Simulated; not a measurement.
`C[SiH2][SiH](C)F` + `CC=N` → `C/C=N\[SiH2]C` + `C[SiH2]F` at 298.15 K and 1 bar (cleavage of the Si–Si bond).

Calculated with an electronic-structure code (gas phase, PBE0-D4/def2-TZVP geometries, no zero-point term in ΔE). CCSD(T)/CBS is the MP2 limit (def2-TZVPP, def2-QZVPP) plus CCSD(T) − MP2 in def2-TZVPP, frozen cores. Each species was taken in one conformer, which may not be the lowest.

```
           species  CCSD(T)/CBS energy (Eh)  H − E (kJ/mol)  S (J/(mol·K))
`C[SiH2][SiH](C)F`               -759.55623           294.8          389.2
            `CC=N`               -133.79309           193.1          262.7
   `C/C=N\[SiH2]C`               -463.36289           318.2          358.2
        `C[SiH2]F`               -430.00374           162.7          286.2
```

H − E and S are ideal-gas, rigid-rotor, harmonic terms from PBE0-D4/def2-TZVP, for one conformer and one mirror image of each species. 1 Eh = 2625.50 kJ/mol, R = 8.31446 J/(mol·K).

By hand: ΔE, ΔH, ΔS and ΔG.

ΔE = (-463.36289) + (-430.00374) − (-759.55623) − (-133.79309) = -0.01731 Eh = -45.4 kJ/mol. Δ(H − E) = 318.2 + 162.7 − 294.8 − 193.1 = -7.0, so ΔH = -52.4 kJ/mol. ΔS = 358.2 + 286.2 − 389.2 − 262.7 = -7.5 J/(mol·K). ΔG = -52.4 − 298.15 × (-7.5)/1000 = -50.2 kJ/mol.

By hand: the equilibrium constant, and the temperature at which ΔG would vanish if ΔH and ΔS stayed fixed.

log₁₀ K = −ΔG/(RT ln 10) = 8.8. ΔG = 0 at ΔH/ΔS = 6987 K, far beyond where these terms or the molecules hold.

The number of gas molecules stays the same, so ΔS is small and ΔH decides. A doubt of 5 kJ/mol in ΔE shifts log₁₀ K by 0.9 here. Other conformers and mirror images would add mixing entropy, several J/(mol·K) or more a flexible species. Modes under 60 cm⁻¹, often nearly free rotors, make the harmonic entropy too high. These are equilibria of isolated gas molecules and say nothing of rates. Largest T1 diagnostic: 0.012 (customary marks: 0.02 for closed shells, 0.045 for open ones).

Wall-clock times of runs on species here (8 to 14 atoms): PBE0-D4/def2-TZVPP single point (4 runs), 1.1 to 3.6 s each on 2 to 4 threads; MP2/def2-QZVPP single point (4 runs), 6.5 to 35 s each on 2 to 4 threads; PBE0-D4/def2-TZVP vibrational analysis (4 runs), 29 s to 3.8 min each on 2 to 4 threads; CCSD(T)/def2-TZVPP single point (4 runs), 1.9 s to 5.1 min each on 2 to 4 threads, plus one NVIDIA H100 GPU for one of the runs. They ran on various AMD EPYC and Arm Neoverse processors (where recorded). Some hosts and some GPUs were shared, and the program was a development build.
